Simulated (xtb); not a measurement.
xtb input:

```bash
xtb mol.xyz --gfn 2 --ohess tight --chrg 0 --uhf 1
```
mol.xyz:
```
10

Si    -2.11296819    -0.48916009     0.16401965
C     -0.23610704    -0.22317063    -0.01692531
N      0.58305651    -1.24912643    -0.09671660
C      1.88676810    -0.78878318    -0.20420907
C      1.98340743     0.59613911    -0.09965083
S      0.50182590     1.30541534    -0.00549199
H     -2.74902174     0.82571102     0.26560672
H     -2.57591690    -1.18036388    -1.05241982
H     -2.41719549    -1.27516565     1.35094595
H      2.72945332    -1.53472577    -0.26789713
```

Q: What final total energy does it print?

A: -16.23974 Eh (GFN2-xTB). The optimisation of this doublet radical ends on a saddle point, not a minimum: the Hessian has one imaginary frequency, about 41i cm⁻¹.
